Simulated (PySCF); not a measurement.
The scaffold cyclopropyl-X carries different groups X. Gas-phase values, no solvent. One relaxed conformer stands for each flexible species; it need not be the lowest. Strings in code marks are SMILES.

All values below come from PySCF with M06-2X/def2-TZVP // B3LYP-D3(BJ)/def2-TZVP. All candidates: neutral, multiplicity 1. Excitations are Tamm–Dancoff values on a coarser integration grid. The basis has no diffuse functions, so Rydberg states are missing or too high.

```
Item                    Value
-------------------  --------
HOMO–LUMO gap         9.90 eV
HOMO                 -7.87 eV
T1 excitation (TDA)   6.45 eV
```

Task: Name which member has these values.
A) `C=CC1CC1` (C–C–C–C torsion 145°)
B) `NC1CC1`
C) `S=CC1CC1` (S–C–C–C torsion 147°)
D) `CNC1CC1` (C–N–C–C torsion 157°)

Result: D, `CNC1CC1` (C–N–C–C torsion 157°). The others give `NC1CC1`: 10.24 eV, -8.32 eV, 6.64 eV; `C=CC1CC1` (C–C–C–C torsion 145°): 9.31 eV, -8.00 eV, 4.65 eV; `S=CC1CC1` (S–C–C–C torsion 147°): 6.49 eV, -7.52 eV, 2.07 eV
